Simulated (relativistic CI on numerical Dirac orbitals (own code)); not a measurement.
# Level scheme of Es III

These numbers are calculated, not measured: Dirac-Coulomb-Breit CI, separate exchange-only KLI orbitals for each configuration, model QED, valence Slater integrals scaled by 0.75 (own radial code, finite nucleus).

Configuration list (outside the closed core [Rn]): 5f11.

The lowest level is 5f11 4I°_15/2, with 89 % of that term; Hund's rules for 5f11 give 4I° with J = 15/2, in agreement.

```csv
No.,Configuration,Term,J,E (cm⁻¹),%,Next component (%),Lifetime (s)
1,5f11,4I°,15/2,0.0,89,10 2K°,
2,5f11,2G°,9/2,7586.1,42,36 4F°,
3,5f11,2H°,11/2,9222.7,54,22 4G°,1.06e+02
4,5f11,4I°,13/2,10797.4,97,3 2K°,2.31e-02
5,5f11,2P°,3/2,11967.6,35,29 2D°,
6,5f11,4I°,9/2,17073.4,34,32 4F°,4.29e-02
7,5f11,2D°,5/2,18246.4,48,41 4F°,1.19e+00
8,5f11,4G°,11/2,19070.8,48,47 4I°,3.68e-02
9,5f11,4F°,7/2,19692.2,83,13 2G°,3.40e-02
10,5f11,4S°,3/2,21021.9,46,29 4F°,4.97e-02
11,5f11,2G°,7/2,22324.9,35,32 4G°,1.31e-01
12,5f11,2K°,15/2,22562.1,76,14 2L°,2.57e-02
13,5f11,4G°,9/2,23817.3,60,19 4F°,2.74e-02
14,5f11,2H°,11/2,26833.0,52,30 4I°,1.30e-02
15,5f11,2D°,5/2,27265.9,41,28 4D°,5.14e-02
16,5f11,2P°,1/2,27707.3,85,15 4D°,3.57e-02
17,5f11,2K°,13/2,28416.1,58,41 2I°,8.69e-02
18,5f11,4I°,9/2,29424.2,40,29 4G°,1.53e-02
19,5f11,4F°,3/2,29861.3,31,23 2D°,2.43e-02
20,5f11,4G°,5/2,30593.7,50,19 2F°,4.28e-02
21,5f11,4D°,7/2,31368.8,76,11 2G°,4.97e-02
22,5f11,2I°,11/2,31406.7,56,34 2H°,3.52e-02
23,5f11,2L°,17/2,32163.1,100,,3.33e-01
24,5f11,4G°,7/2,35193.5,48,42 2G°,2.20e-02
25,5f11,2D°,5/2,35870.5,49,28 4F°,1.40e-02
26,5f11,4D°,3/2,37704.2,38,20 2P°,
27,5f11,2H°,9/2,37780.2,80,19 2G°,
28,5f11,2I°,13/2,38607.3,59,39 2K°,
29,5f11,2D°,3/2,42282.6,43,25 2P°,
30,5f11,2L°,15/2,42852.9,86,14 2K°,
31,5f11,2H°,9/2,42946.0,51,23 2G°,
32,5f11,4D°,5/2,44201.2,45,27 2D°,
33,5f11,4D°,1/2,44512.7,85,15 2P°,
34,5f11,2F°,7/2,45713.9,57,16 4G°,
35,5f11,2H°,11/2,45759.4,55,41 2I°,
36,5f11,2G°,7/2,48729.0,80,20 2F°,
37,5f11,2D°,3/2,55368.8,62,21 4D°,
38,5f11,2F°,5/2,56638.6,72,17 2D°,
39,5f11,2G°,9/2,56822.5,86,12 2H°,
40,5f11,2F°,5/2,69394.1,90,4 4G°,
41,5f11,2F°,7/2,74855.4,92,6 2G°,
```

Energies count from the lowest computed level; ° marks odd parity; lifetimes are radiative, by E1, M1, E2, M2 decay to levels of this space only; some are left blank where a channel outside the calculation adds to the decay or the decay crosses a small, uncertain gap.

The mean weight of the leading LS term, summed over parents, in these 41 levels is 61 %, and that of the leading jj configuration (from the same eigenvectors) 82 %, so jj coupling describes them better and the LS labels are nominal.

One configuration and one scale for all Slater integrals: terms of lower spin can come out thousands of cm⁻¹ low, and their order can be wrong.

LS names give the leading component of a level, which can be under half, so a name can repeat, a term be missing and a line seem to break the LS rules.

The run behind this took 0.16 s of wall time on one thread (processor not recorded).
